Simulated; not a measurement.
Trial structure: [isotetrasilane]+ (intended: bonds 10 H–Si, 3 Si–Si), all coordinates scaled by 0.88.

```xyz
14

Si    -0.0070     1.8555    -0.6537
Si     0.0461     0.1471     0.4749
Si     1.6882    -1.0077     0.0688
Si    -1.7022    -0.9146     0.3692
H      1.0573     2.5750    -0.5486
H     -0.1258     1.5631    -1.9041
H     -0.9955     2.6313    -0.3668
H      0.1667     0.5320     1.7169
H      2.8051    -0.3771     0.1964
H      1.6477    -1.4324    -1.1482
H      1.7787    -2.0543     0.8158
H     -1.7169    -1.9583     1.1254
H     -2.7432    -0.2247     0.6880
H     -1.8993    -1.3350    -0.8340
```
Charge +1, spin multiplicity 2.

Task: Describe the outcome of relaxing it with PBE0/def2-TZVP, unrestricted as run.

Result: After 31 energy evaluations the energy has fallen by 191.1 kcal/mol and the intended bonds are there. The end point (C1): minimum.

Final geometry:
```xyz
14

Si    -0.3242     1.8179    -0.8241
Si     0.3412     0.0756     0.7646
Si     2.1492    -1.2746     0.0962
Si    -1.9545    -0.6342     0.2777
H      0.6726     2.8211    -0.3618
H     -0.0530     1.2345    -2.1532
H     -1.7253     2.2364    -0.6124
H      0.3366     0.6110     2.1492
H      3.3481    -0.4089     0.1829
H      1.8573    -1.7141    -1.2865
H      2.1817    -2.3953     1.0643
H     -1.7984    -2.0194     0.8004
H     -2.8366     0.2333     1.0821
H     -2.1949    -0.5834    -1.1794
```

At the end point <S²> = 0.76. Bonds are judged by distance (1.2 times the sum of covalent radii, 1.32 for bridging hydrogen, 1.5 where pieces are held stiffly; atoms across a flat four-ring of two O, N, S or halogen bridges, and doubly bridged s-block atoms, are not joined).
